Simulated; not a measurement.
Results of a calculation; reference values are marked as such.
Trend from Ti+ to Rf+: ionisation energy by Delta-SCF between NIST ground configurations, and size. Level of theory: scalar-relativistic Kohn-Sham, r2SCAN, spin-polarised, spherical densities, finite nucleus; open shells are filled with parallel spins first (spin-orbit coupling, left out, can overturn this in heavy ions); meta-GGA in the generalised Kohn-Sham scheme; Fermi nuclear charge, rms radius of each element as measured or else 0.836 A^(1/3) + 0.57 fm (a radial shooting solver on a logarithmic mesh with Libxc functionals).

species      configuration  IE (eV)  NIST (eV)    kind  outermost  <r> outermost (bohr)  r at 0.001 e/bohr^3 (bohr)
Ti+           [Ar] 3d2 4s1   13.917     13.576    exp.         4s                  3.13                        4.17
Zr+           [Kr] 4d2 5s1   13.339     13.130    exp.         5s                  3.36                        4.46
Hf+      [Xe] 4f14 5d1 6s2   14.610      14.61  theory         6s                  3.18                        4.60
Rf+      [Rn] 5f14 6d1 7s2   13.788      14.35  theory         7s                  3.08                        4.57

Reference values: NIST Atomic Spectra Database (exp. = measured, semi-emp. = semi-empirical, theory = theoretical value adopted there). Open shells are spherical and high-spin; term and fine-structure splittings are not resolved. Spin-orbit splitting is averaged out at the scalar-relativistic level.

Cost: 8 timed runs behind this took 0.11 to 0.32 s of wall time each (median 0.19 s), on one thread (processor not recorded).
